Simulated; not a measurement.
A nudged elastic band was laid between two geometries of GeH2O + H2 (6 atoms, charge 0, multiplicity 1).

Theory: UKS PBE-D4/def2-mTZVP.

* movable images: 7
* climbing image: yes
* spring: 5.0 eV/Å²
* optimiser: quadratic models (default)
* start path: through a guess of the saddle point
* force threshold: 0.05 eV/Å
* iteration limit: 60
* end points: relaxed

Initial state:

```xyz
6
Properties=species:S:1:pos:R:3
Ge -0.060 0.166 -1.109
O -1.174 -1.047 -0.319
H 1.218 0.920 1.371
H -0.796 1.404 -0.370
H 1.750 0.505 1.033
H -0.938 -1.949 -0.607
```

Final state:

```xyz
6
Properties=species:S:1:pos:R:3
Ge 0.365 0.607 -1.145
O -0.737 -0.788 0.284
H -0.347 -0.534 1.143
H -0.417 1.790 -0.377
H 1.525 0.608 -0.006
H -0.389 -1.683 0.101
```

Problem. Which bonds break or form, and what moves?

Solution. Bonds broken: H3–H5. Bonds formed: Ge1–H5, O2–H3. GeH2O + H2 becomes GeH4O.

Problem. Give the energies along the band, and the barrier.

Solution. The run converged. The highest image is number 5 of 0 to 8, 0.98 eV above the first end and 0.86 eV above the last; the last end lies 0.13 eV above the first. A vibrational analysis at the climbing image gives one clearly imaginary mode, 1076i cm⁻¹: a first-order saddle point. The orbitals stay closed-shell, which can raise the energy where a bond breaks towards radicals; this wasn't checked here.

```csv
image,path coordinate (Å),energy (eV),H3–H5 (Å),Ge1–H5 (Å),O2–H3 (Å)
0,0.00,0.00,0.75,2.82,3.53
1,0.48,0.01,0.75,2.98,3.16
2,0.96,0.03,0.75,2.91,2.69
3,1.44,0.14,0.76,2.57,2.29
4,1.92,0.49,0.78,2.19,1.89
5,2.40,0.98,0.98,1.89,1.39
6,2.85,0.40,1.46,1.71,1.03
7,3.30,0.16,2.03,1.64,0.98
8,3.75,0.13,2.48,1.63,0.98
```

Problem. What is the geometry of the highest image?

Solution. 
```xyz
6
Properties=species:S:1:pos:R:3
Ge 0.244 0.513 -1.052
O -0.751 -0.775 0.202
H 0.407 -0.194 0.710
H -0.570 1.731 -0.392
H 1.169 0.406 0.593
H -0.498 -1.682 -0.061
```

Problem. What are the harmonic wavenumbers there?

Solution. 1076i, 465, 533, 621, 748, 786, 883, 1226, 1528, 1844, 1861, 3677 cm⁻¹.

Run time: 94 s on 2 threads of Arm Neoverse V2, with other jobs on the host, peak memory 0.14 GiB.
